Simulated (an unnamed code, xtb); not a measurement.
One start relaxed at several levels (xtb for GFN2-xTB, else the unnamed code in def2-TZVP; the unnamed code runs restricted): Cl2H6Si3, drawn as [SiH3][Si]([SiH3])(Cl)Cl.

```xyz
11

Si     0.6811    -1.1738     1.2807
Si     0.1338     1.3600    -1.2705
Cl    -1.7475    -1.6304    -1.2443
Cl    -2.3110     0.7029     1.1939
Si    -0.8535    -0.1950    -0.0106
H      0.0355    -2.1995     2.1130
H      1.3083    -0.1602     2.1415
H      1.7041    -1.7987     0.4293
H      1.1590     0.7241    -2.1108
H     -0.8733     2.0080    -2.1234
H      0.7634     2.3625    -0.3987
```
Charge 0, spin multiplicity 1.

Bonds are judged by distance (1.2 times the sum of covalent radii, 1.32 for bridging hydrogen, 1.5 where pieces are held stiffly; atoms across a flat four-ring of two O, N, S or halogen bridges, and doubly bridged s-block atoms, are not joined).

```tsv
level	first stationary point	lowering from it (kcal/mol)	final structure	point group	Cl–Si bonds (Å)	Si–Si bonds (Å)	Si–H bonds (Å)	lowest mode (cm⁻¹)	rough cost (core-s, shared machine)
GFN2-xTB	minimum	0.0	same bonds	C2v	2.065	2.340	1.465	43	-
PBE	minimum	0.0	same bonds	C2v	2.084	2.353	1.494 to 1.496	79	500
PBE0	minimum	0.0	same bonds	C2v	[?]	[?]	[?]	82	1000
```

Estimate the withheld PBE0 entries.


- PBE0, Cl–Si bonds (Å): 2.066
- PBE0, Si–Si bonds (Å): 2.343
- PBE0, Si–H bonds (Å): 1.485 to 1.487

GFN2-xTB: Another start of this set ends 3.12 kcal/mol lower at this level ([SiH3][Si@H](Cl)[SiH2]Cl; C1).
PBE: Another start of this set ends 0.97 kcal/mol lower at this level ([SiH3][SiH2][SiH](Cl)Cl; C1).
PBE0: Another start of this set ends 1.26 kcal/mol lower at this level ([SiH3][SiH2][SiH](Cl)Cl; C1).
